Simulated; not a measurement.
Computed with an electronic-structure code on PBE0-D4/def2-TZVP structures; ΔE is electronic, products minus reactants. CBS: MP2 limit from def2 TZ/QZ plus the TZ coupled-cluster correction, frozen cores. DFT in def2-TZVPP. B3LYP here is the variant with VWN-RPA as its local correlation; programs differ in this. Each species was taken in one conformer, which may not be the lowest.

`B[SiH2]OCC` + `O[BH][AlH2]` → `B[SiH2][B](O)[AlH2]` + `CCO`  (formal exchange of groups at the Si–O bond)

```csv
level,ΔE (kcal/mol),difference from CCSD(T)/CBS
PBE-D4,13.4,-11.4
r2SCAN-D4,18.2,-6.6
PBE0-D4,18.2,-6.6
B3LYP-D4,24.2,-0.6
ωB97X-V,26.4,1.6
ωB97M-V,25.1,0.3
B2PLYP,26.4,1.6
PBE,13.8,-11.0
r2SCAN,18.2,-6.6
PBE0,18.6,-6.2
B3LYP,25.0,0.2
HF/def2-TZVPP,38.4,13.6
MP2/def2-TZVPP,27.3,2.5
SCS-MP2/def2-TZVPP,29.9,5.1
CCSD/def2-TZVPP,27.5,2.7
CCSD(T)/def2-TZVPP,25.0,0.2
HF/def2-QZVPP,38.7,13.9
MP2/def2-QZVPP,27.3,2.5
SCS-MP2/def2-QZVPP,29.9,5.1
HF/CBS(def2),38.8,14.0
MP2/CBS(def2),27.1,2.3
CCSD/CBS(def2),27.3,2.5
CCSD(T)/CBS,24.8,0
```

Largest T1 diagnostic among the species: 0.020, so the coupled-cluster value is less sure than usual.

The D4 term adds −0.8 kcal/mol with B3LYP and −0.4 kcal/mol with PBE0; it sums over pairs of atoms, weighted by their polarisabilities, and B3LYP, whose exchange is more repulsive, gets the larger term. In def2-TZVPP, CCSD(T) changes the Hartree–Fock value by −13.4 kcal/mol (the triples alone add −2.5 kcal/mol) and MP2 changes it by −11.1 kcal/mol.

CCSD(T)/CBS has its own doubt, a few kJ/mol and more with outer-core shells, so smaller differences from it don't rank the levels.

Wall times of runs on species here (7 to 14 atoms): PBE-D4/def2-TZVPP single point (4 runs), 0.7 to 3.4 s each; r2SCAN-D4/def2-TZVPP single point (4 runs), 1.2 to 6 s each; MP2/def2-QZVPP single point (4 runs), 3.4 to 35 s each; CCSD(T)/def2-TZVPP single point (4 runs), 5.5 s to 5.1 min each. They ran on 2 to 4 threads of AMD EPYC 9R45 or Arm Neoverse V2 (where recorded). Some hosts were shared with other jobs. The program was a development build.
